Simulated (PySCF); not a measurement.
This PySCF input asks for the NMR shieldings of SMILES C=N[SiH2][C@@H](C)COC(C)=O, C$_{6}$H$_{13}$NO$_{2}$Si; the geometry comes from GFN2-xTB.

```python
import basis_set_exchange as bse
import numpy as np
from pyscf import gto, dft
from pyscf.prop import nmr

atoms = """
C    -2.872752    1.647744    0.932123
N    -1.789203    1.165545    0.547928
Si   -1.323224    0.049648   -0.677273
C    -0.387176   -1.330762    0.267869
C    -0.783570   -2.730185   -0.187673
C     1.113187   -1.144992    0.086302
O     1.482563    0.171715    0.484921
C     2.128437    0.946106   -0.388275
C     2.373463    2.313656    0.194144
O     2.472203    0.594930   -1.486952
H    -2.879342    2.360656    1.753622
H    -3.848505    1.410255    0.499255
H    -2.378314   -0.586588   -1.482141
H    -0.470104    0.855950   -1.544179
H    -0.596712   -1.239652    1.337965
H    -1.844654   -2.900391   -0.022858
H    -0.575941   -2.861686   -1.247529
H    -0.226899   -3.488385    0.362815
H     1.399697   -1.294365   -0.959983
H     1.679898   -1.845453    0.711675
H     3.443932    2.460176    0.320101
H     2.009875    3.065937   -0.500845
H     1.868388    2.407125    1.149352
"""
names = dict.fromkeys(["C", "N", "Si", "O", "H"], "pcSseg-1")
basis = {el: gto.basis.parse(bse.get_basis(n, elements=[el], fmt="nwchem")) for el, n in names.items()}
mol = gto.M(atom=atoms, basis=basis, charge=0, verbose=0)
mf = dft.RKS(mol, xc="PBE0")
mf.grids.level = 2
mf.grids.alignment = dft.numint.BLKSIZE   # the property module wants whole blocks of grid points
mf.conv_tol = 1e-9
mf.kernel()

calc = nmr.RKS(mf)   # GIAO
C = mf.mo_coeff
Co = C[:, mf.mo_occ > 0]
resp = mf.gen_response(singlet=True, hermi=2)
def vind(x):   # induced exchange potential for any number of trial vectors
    d = np.einsum("pi,xij,qj->xpq", C, 2 * x.reshape(-1, C.shape[1], Co.shape[1]), Co, optimize=True)
    return np.einsum("xpq,pi,qj->xij", resp(d - d.transpose(0, 2, 1)), C, Co, optimize=True).ravel()
mo1, _ = nmr.rhf.solve_mo1(calc, with_cphf=vind)
sigma = calc.kernel(mo1)
for i, s in enumerate(sigma):   # ppm
    w = np.linalg.eigvalsh((s + s.T) / 2)
    print("%2d %-2s iso %8.1f  s11 %8.1f  s22 %8.1f  s33 %8.1f" % (i, mol.atom_pure_symbol(i), w.mean(), *w))
```

**Question.** Give the expected output.

**Answer.** 
```
 0 C  iso     16.5  s11    -76.4  s22     -0.2  s33    126.0
 1 N  iso   -160.3  s11   -577.0  s22   -188.4  s33    284.3
 2 Si iso    373.7  s11    333.9  s22    365.3  s33    422.0
 3 C  iso    160.0  s11    149.9  s22    156.9  s33    173.1
 4 C  iso    172.3  s11    163.3  s22    168.3  s33    185.4
 5 C  iso    118.9  s11     76.9  s22    121.0  s33    158.9
 6 O  iso    111.8  s11    -64.5  s22    181.7  s33    218.1
 7 C  iso     11.0  s11    -91.8  s22     50.9  s33     73.8
 8 C  iso    163.6  s11    143.4  s22    154.8  s33    192.5
 9 O  iso    -88.7  s11   -375.0  s22   -213.7  s33    322.7
10 H  iso     23.1  s11     21.5  s22     22.7  s33     25.0
11 H  iso     23.0  s11     20.9  s22     22.0  s33     26.1
12 H  iso     27.0  s11     23.7  s22     25.8  s33     31.6
13 H  iso     26.9  s11     23.5  s22     27.7  s33     29.6
14 H  iso     30.1  s11     26.2  s22     29.0  s33     35.2
15 H  iso     30.4  s11     25.7  s22     28.1  s33     37.5
16 H  iso     30.9  s11     26.7  s22     29.0  s33     37.0
17 H  iso     30.6  s11     25.9  s22     28.2  s33     37.7
18 H  iso     26.4  s11     22.1  s22     27.4  s33     29.7
19 H  iso     27.9  s11     22.6  s22     28.3  s33     32.9
20 H  iso     29.5  s11     26.2  s22     27.2  s33     35.2
21 H  iso     29.6  s11     26.7  s22     27.6  s33     34.5
22 H  iso     29.6  s11     25.0  s22     30.0  s33     33.8
```

These numbers come from an equivalent density-fitted implementation of the same equations, which agrees with the script to about 0.01 ppm for H and up to a few tenths of a ppm for heavy atoms, so last digits may differ.

**Question.** Turn these shieldings into chemical shifts. Scale: ¹³C (σref 186.93) and ²⁹Si (σref 349.16) and ¹H (σref 31.72) vs TMS; ¹⁵N (σref 267.73) against NH3; H2O for ¹⁷O (σref 336.08) (reference shieldings calculated alike).

**Answer.** Averaging equivalent atoms: C 7: 176.0; C 0: 170.5; C 5: 68.0; C 3: 26.9; C 8: 23.4; C 4: 14.6; N 1: 428.1; Si 2: -24.5; O 9: 424.7; O 6: 224.3; H 11: 8.68; H 10: 8.63; H 18: 5.33; H 13: 4.77; H 12: 4.68; H 19: 3.80; H 20/21/22: 2.15; H 14: 1.57; H 15/16/17: 1.07 ppm. Unscaled 17O shifts of doubly bonded oxygen tend to come out too high, by tens of ppm or more. Experimental scales use liquid or dissolved standards, which lie at an offset from isolated NH3 (liquid NH3: subtract about 20 ppm) and H2O (liquid H2O: subtract about 36 ppm). Unscaled 15N shifts of sp2 nitrogen come out 20 to 40 ppm too high even then.

Size and cost of the density-fitted run: 242 basis functions, 80 s wall time on 1 thread of an Arm Neoverse V1, shared host; peak memory 1.1 GiB.
